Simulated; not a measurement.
**Molecular dynamics of C2H10OSi**

input.yaml

```yaml
crystal:
  periodic: [false, false, false]
  atoms:
    - { symbol: Si, position_ang: [-1.0569, 0.3308, 0.7006] }
    - { symbol: O, position_ang: [0.8473, -0.4171, 0.4061] }
    - { symbol: C, position_ang: [1.1878, -1.7582, 0.2575] }
    - { symbol: H, position_ang: [-1.6242, 1.5913, 1.1939] }
    - { symbol: H, position_ang: [-1.0265, -0.4262, 1.9709] }
    - { symbol: H, position_ang: [-1.8804, -0.4773, -0.1933] }
    - { symbol: H, position_ang: [0.5713, 0.4521, -0.4882] }
    - { symbol: C, position_ang: [-0.2136, 1.5241, -0.9164] }
    - { symbol: H, position_ang: [2.2708, -1.8449, 0.1249] }
    - { symbol: H, position_ang: [0.6845, -2.2081, -0.6062] }
    - { symbol: H, position_ang: [0.8949, -2.3087, 1.1552] }
    - { symbol: H, position_ang: [-1.2071, 1.7947, -1.2683] }
    - { symbol: H, position_ang: [0.2285, 2.4163, -0.4795] }
    - { symbol: H, position_ang: [0.3236, 1.3311, -1.8572] }
magnetization:
  spin_polarized: true
basis:
  gaussian: { orbitals: "6-31G*" }
hamiltonian:
  xc: hf
md:
  timestep: 0.5
  n_steps: 150
  ensemble: nve
  temperature: 300.0
  initial_velocities: maxwell_boltzmann
  seed: 880875
```

Command:

```bash
$ dft run input.yaml --threads 2 --pin off --max-ram 3072MiB --backend cpu --events-out ev --progress --plain --runs-dir out
```

It starts from a rough guess of a transition structure, not a stationary point.

Output, in part (one step line in 3, the closing report, with atoms numbered from 0):

```
md step     0: t =     0.00 fs  T =   300.0 K  F+E_penalty+E_count = -12114.16051861 eV  E_kin = 0.465336 eV  conserved = -12113.69518261 eV  (37 SCF iters)
md step     3: t =     1.50 fs  T =   264.8 K  F+E_penalty+E_count = -12114.10498341 eV  E_kin = 0.410736 eV  conserved = -12113.69424762 eV  (29 SCF iters)
md step     6: t =     3.00 fs  T =   236.5 K  F+E_penalty+E_count = -12114.06025321 eV  E_kin = 0.366904 eV  conserved = -12113.69334917 eV  (34 SCF iters)
md step     9: t =     4.50 fs  T =   287.6 K  F+E_penalty+E_count = -12114.14002764 eV  E_kin = 0.446162 eV  conserved = -12113.69386571 eV  (36 SCF iters)
md step    12: t =     6.00 fs  T =   379.7 K  F+E_penalty+E_count = -12114.28535579 eV  E_kin = 0.588950 eV  conserved = -12113.69640566 eV  (35 SCF iters)
md step    15: t =     7.50 fs  T =   360.1 K  F+E_penalty+E_count = -12114.25384393 eV  E_kin = 0.558489 eV  conserved = -12113.69535481 eV  (36 SCF iters)
md step    18: t =     9.00 fs  T =   484.4 K  F+E_penalty+E_count = -12114.44620993 eV  E_kin = 0.751345 eV  conserved = -12113.69486533 eV  (36 SCF iters)
md step    21: t =    10.50 fs  T =   689.0 K  F+E_penalty+E_count = -12114.76948716 eV  E_kin = 1.068649 eV  conserved = -12113.70083809 eV  (39 SCF iters)
md step    24: t =    12.00 fs  T =   574.0 K  F+E_penalty+E_count = -12114.58336738 eV  E_kin = 0.890359 eV  conserved = -12113.69300816 eV  (36 SCF iters)
md step    27: t =    13.50 fs  T =   665.7 K  F+E_penalty+E_count = -12114.72533642 eV  E_kin = 1.032515 eV  conserved = -12113.69282192 eV  (35 SCF iters)
md step    30: t =    15.00 fs  T =   979.1 K  F+E_penalty+E_count = -12115.22056577 eV  E_kin = 1.518694 eV  conserved = -12113.70187146 eV  (34 SCF iters)
md step    33: t =    16.50 fs  T =   897.8 K  F+E_penalty+E_count = -12115.08734324 eV  E_kin = 1.392642 eV  conserved = -12113.69470169 eV  (34 SCF iters)
md step    36: t =    18.00 fs  T =  1005.2 K  F+E_penalty+E_count = -12115.25829812 eV  E_kin = 1.559169 eV  conserved = -12113.69912934 eV  (34 SCF iters)
md step    39: t =    19.50 fs  T =  1158.9 K  F+E_penalty+E_count = -12115.49685115 eV  E_kin = 1.797568 eV  conserved = -12113.69928266 eV  (34 SCF iters)
md step    42: t =    21.00 fs  T =  1054.8 K  F+E_penalty+E_count = -12115.32920618 eV  E_kin = 1.636092 eV  conserved = -12113.69311372 eV  (36 SCF iters)
md step    45: t =    22.50 fs  T =  1177.5 K  F+E_penalty+E_count = -12115.52110755 eV  E_kin = 1.826479 eV  conserved = -12113.69462825 eV  (34 SCF iters)
md step    48: t =    24.00 fs  T =  1365.4 K  F+E_penalty+E_count = -12115.82200265 eV  E_kin = 2.117826 eV  conserved = -12113.70417697 eV  (33 SCF iters)
md step    51: t =    25.50 fs  T =  1152.0 K  F+E_penalty+E_count = -12115.47370607 eV  E_kin = 1.786884 eV  conserved = -12113.68682157 eV  (34 SCF iters)
md step    54: t =    27.00 fs  T =  1323.2 K  F+E_penalty+E_count = -12115.75538934 eV  E_kin = 2.052381 eV  conserved = -12113.70300806 eV  (33 SCF iters)
md step    57: t =    28.50 fs  T =  1263.2 K  F+E_penalty+E_count = -12115.65418437 eV  E_kin = 1.959331 eV  conserved = -12113.69485370 eV  (34 SCF iters)
md step    60: t =    30.00 fs  T =  1238.1 K  F+E_penalty+E_count = -12115.61273766 eV  E_kin = 1.920380 eV  conserved = -12113.69235800 eV  (36 SCF iters)
md step    63: t =    31.50 fs  T =  1501.9 K  F+E_penalty+E_count = -12116.02670463 eV  E_kin = 2.329643 eV  conserved = -12113.69706137 eV  (34 SCF iters)
md step    66: t =    33.00 fs  T =  1655.3 K  F+E_penalty+E_count = -12116.26848372 eV  E_kin = 2.567633 eV  conserved = -12113.70085064 eV  (32 SCF iters)
md step    69: t =    34.50 fs  T =  1666.3 K  F+E_penalty+E_count = -12116.27721031 eV  E_kin = 2.584623 eV  conserved = -12113.69258690 eV  (33 SCF iters)
md step    72: t =    36.00 fs  T =  1816.1 K  F+E_penalty+E_count = -12116.51888206 eV  E_kin = 2.816987 eV  conserved = -12113.70189542 eV  (33 SCF iters)
md step    75: t =    37.50 fs  T =  1603.0 K  F+E_penalty+E_count = -12116.17962501 eV  E_kin = 2.486410 eV  conserved = -12113.69321461 eV  (36 SCF iters)
md step    78: t =    39.00 fs  T =  1587.6 K  F+E_penalty+E_count = -12116.15501962 eV  E_kin = 2.462588 eV  conserved = -12113.69243181 eV  (35 SCF iters)
md step    81: t =    40.50 fs  T =  1825.2 K  F+E_penalty+E_count = -12116.53201814 eV  E_kin = 2.831093 eV  conserved = -12113.70092547 eV  (32 SCF iters)
md step    84: t =    42.00 fs  T =  1775.6 K  F+E_penalty+E_count = -12116.44622751 eV  E_kin = 2.754216 eV  conserved = -12113.69201199 eV  (33 SCF iters)
md step    87: t =    43.50 fs  T =  1953.4 K  F+E_penalty+E_count = -12116.73188680 eV  E_kin = 3.029991 eV  conserved = -12113.70189549 eV  (33 SCF iters)
md step    90: t =    45.00 fs  T =  1956.8 K  F+E_penalty+E_count = -12116.73343883 eV  E_kin = 3.035238 eV  conserved = -12113.69820070 eV  (39 SCF iters)
md step    93: t =    46.50 fs  T =  1754.7 K  F+E_penalty+E_count = -12116.41398224 eV  E_kin = 2.721674 eV  conserved = -12113.69230817 eV  (36 SCF iters)
md step    96: t =    48.00 fs  T =  1844.9 K  F+E_penalty+E_count = -12116.55559600 eV  E_kin = 2.861713 eV  conserved = -12113.69388315 eV  (36 SCF iters)
md step    99: t =    49.50 fs  T =  2058.5 K  F+E_penalty+E_count = -12116.89696557 eV  E_kin = 3.193056 eV  conserved = -12113.70390979 eV  (33 SCF iters)
md step   102: t =    51.00 fs  T =  1867.5 K  F+E_penalty+E_count = -12116.58437848 eV  E_kin = 2.896735 eV  conserved = -12113.68764359 eV  (33 SCF iters)
md step   105: t =    52.50 fs  T =  1987.3 K  F+E_penalty+E_count = -12116.78662978 eV  E_kin = 3.082611 eV  conserved = -12113.70401855 eV  (34 SCF iters)
md step   108: t =    54.00 fs  T =  1811.7 K  F+E_penalty+E_count = -12116.50453442 eV  E_kin = 2.810109 eV  conserved = -12113.69442543 eV  (36 SCF iters)
md step   111: t =    55.50 fs  T =  1695.9 K  F+E_penalty+E_count = -12116.32196870 eV  E_kin = 2.630571 eV  conserved = -12113.69139770 eV  (37 SCF iters)
md step   114: t =    57.00 fs  T =  1919.2 K  F+E_penalty+E_count = -12116.67553504 eV  E_kin = 2.976930 eV  conserved = -12113.69860500 eV  (36 SCF iters)
md step   117: t =    58.50 fs  T =  1899.5 K  F+E_penalty+E_count = -12116.64791978 eV  E_kin = 2.946346 eV  conserved = -12113.70157387 eV  (34 SCF iters)
md step   120: t =    60.00 fs  T =  1762.5 K  F+E_penalty+E_count = -12116.42633807 eV  E_kin = 2.733842 eV  conserved = -12113.69249590 eV  (34 SCF iters)
md step   123: t =    61.50 fs  T =  1886.2 K  F+E_penalty+E_count = -12116.62677042 eV  E_kin = 2.925736 eV  conserved = -12113.70103421 eV  (34 SCF iters)
md step   126: t =    63.00 fs  T =  1690.1 K  F+E_penalty+E_count = -12116.31396803 eV  E_kin = 2.621499 eV  conserved = -12113.69246920 eV  (36 SCF iters)
md step   129: t =    64.50 fs  T =  1743.0 K  F+E_penalty+E_count = -12116.39641080 eV  E_kin = 2.703558 eV  conserved = -12113.69285329 eV  (35 SCF iters)
md step   132: t =    66.00 fs  T =  1998.2 K  F+E_penalty+E_count = -12116.80172411 eV  E_kin = 3.099402 eV  conserved = -12113.70232201 eV  (33 SCF iters)
md step   135: t =    67.50 fs  T =  1914.6 K  F+E_penalty+E_count = -12116.65912966 eV  E_kin = 2.969759 eV  conserved = -12113.68937061 eV  (34 SCF iters)
md step   138: t =    69.00 fs  T =  2096.2 K  F+E_penalty+E_count = -12116.95458012 eV  E_kin = 3.251419 eV  conserved = -12113.70316108 eV  (34 SCF iters)
md step   141: t =    70.50 fs  T =  2015.9 K  F+E_penalty+E_count = -12116.82313794 eV  E_kin = 3.126894 eV  conserved = -12113.69624410 eV  (37 SCF iters)
md step   144: t =    72.00 fs  T =  1854.0 K  F+E_penalty+E_count = -12116.56822448 eV  E_kin = 2.875788 eV  conserved = -12113.69243658 eV  (38 SCF iters)
md step   147: t =    73.50 fs  T =  1968.9 K  F+E_penalty+E_count = -12116.74964658 eV  E_kin = 3.053924 eV  conserved = -12113.69572240 eV  (36 SCF iters)
md step   150: t =    75.00 fs  T =  2043.4 K  F+E_penalty+E_count = -12116.87344159 eV  E_kin = 3.169539 eV  conserved = -12113.70390271 eV  (37 SCF iters)
Total energy: -12116.87344159 eV, -445.2868858665 hartree
Atom 0 at    -1.605790     0.825690     0.732052 Å, force    -1.312828     0.395770    -1.295133 eV/Å
Atom 1 at     2.107483    -1.252919    -0.283959 Å, force     1.479893    -0.537978     1.742553 eV/Å
Atom 2 at     1.443994    -2.183992     0.525781 Å, force     0.231402    -0.924229    -0.085195 eV/Å
Atom 3 at    -2.659153     0.071469    -0.072113 Å, force     0.172976     0.461299     0.817937 eV/Å
Atom 4 at    -2.206920     1.653166     1.851910 Å, force     0.438708    -0.816494    -0.329338 eV/Å
Atom 5 at    -0.602029    -0.154575     0.962327 Å, force     0.553233    -0.829590     1.147764 eV/Å
Atom 6 at     1.592479    -0.846594    -0.924606 Å, force    -1.510415     0.586712    -1.029201 eV/Å
Atom 7 at    -0.773339     1.934117    -0.516298 Å, force    -0.130167     2.008383    -1.200510 eV/Å
Atom 8 at     2.230512    -2.828604     0.953034 Å, force    -0.533428     0.141494    -0.607528 eV/Å
Atom 9 at     0.737000    -2.781116    -0.082164 Å, force     0.443363     0.199143     0.658990 eV/Å
Atom 10 at     0.931320    -1.791975     1.410960 Å, force    -0.022738     0.437079    -0.670510 eV/Å
Atom 11 at    -1.143452     2.977717    -0.435594 Å, force     0.270650    -0.600607     0.134560 eV/Å
Atom 12 at     0.321540     2.010798    -0.443538 Å, force    -0.529848    -0.300155     0.002088 eV/Å
Atom 13 at    -1.057387     1.675453    -1.555948 Å, force     0.449198    -0.220829     0.713522 eV/Å
Dipole moment:    -0.310960     0.022738     0.015618 e Å
```

The run went to its last step. The conserved energy stayed within 0.73 meV per atom of its start (net change -0.62 meV per atom), so the integration is sound. The kinetic energy rose, since the run started high on the potential surface and went downhill. It ends in pieces (CH4O + CH6Si), so much of that is their flight and rotation, not heat. A run of 0.075 ps of so small a system gives no equilibrium averages. The orbitals were unrestricted but ended closed-shell.

The planned step would form Si1–C8, O2–H7 and break Si1–O2, H7–C8. These pairs go: Si1–C8 2.18 → 1.87 Å, O2–H7 1.28 → 0.92 Å, Si1–O2 2.07 → 4.38 Å, H7–C8 1.40 → 3.67 Å. In the last frame they stand as after the step (other bonds may differ from the relaxed reactants and products). It ends as CH4O + CH6Si. Pairs count as bonded within 1.25 times the sum of covalent radii (0.12 Å more for H–H).

Last frame:

```xyz
14
Properties=species:S:1:pos:R:3
Si -1.606 0.826 0.732
O 2.107 -1.253 -0.284
C 1.444 -2.184 0.526
H -2.659 0.071 -0.072
H -2.207 1.653 1.852
H -0.602 -0.155 0.962
H 1.593 -0.847 -0.925
C -0.773 1.934 -0.516
H 2.231 -2.829 0.953
H 0.737 -2.781 -0.082
H 0.931 -1.792 1.411
H -1.143 2.978 -0.436
H 0.322 2.011 -0.444
H -1.057 1.675 -1.556
```

Run time: 2.9 min on 2 threads of Arm Neoverse V1 (shared host), peak memory 0.19 GiB.
